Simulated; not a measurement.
The numbers below are computed, except where a source is named.
All-electron atom: Sg2+ in [Rn] 5f14 6d3 7s1. Code: a radial shooting solver on a logarithmic mesh with Libxc functionals. Model: Dirac Kohn-Sham, BLYP, spin-unpolarised, spherical densities, finite nucleus; open shells are shared between the two j in proportion to 2j + 1; Fermi nuclear charge, rms radius 5.97 fm.

X-ray form factor f0, the Fourier transform of the density (f0(0) = 104):

| sin(theta)/lambda (1/angstrom) | f0 (electrons) |
|---|---|
| 0.05 | 102.898 |
| 0.1 | 99.896 |
| 0.15 | 95.679 |
| 0.2 | 90.912 |
| 0.25 | 86.031 |
| 0.3 | 81.262 |
| 0.4 | 72.453 |
| 0.5 | 64.865 |
| 0.6 | 58.511 |
| 0.8 | 48.816 |
| 1 | 41.891 |
| 1.25 | 35.521 |
| 1.5 | 30.527 |
| 2 | 22.697 |

Run time: the calculation behind this took 0.3 s (wall time) on one thread (processor not recorded).
